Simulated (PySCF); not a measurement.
## Electron correlation in Ra⁻ (radium, charge -1)

[Rn] 6d1 7s2, 2D determinant. All numbers are calculated (PySCF 2.14, the spin-free X2C one-electron Hamiltonian (Gaussian nucleus), in aug-cc-pVDZ-X2C (9s8p6d1f, 70 functions)). Frozen: [Rn]; 3 electrons correlated.

MP2 pair energies summed by pair of shells (mhartree):

| pair | energy | share (%) |
| --- | --- | --- |
| 7s-7s | -13.28 | 87.1 |
| 6d-7s | -1.96 | 12.9 |

Total MP2 correlation energy: -15.25 mhartree.

Same-spin part -0.67 and opposite-spin part -14.57 mhartree; SCS-MP2 scales them by 1/3 and 6/5 to -17.71 mhartree.

The Hartree-Fock reference does not bind the outermost electron (its level is positive or very diffuse), so these energies belong to a reference that the basis holds together.
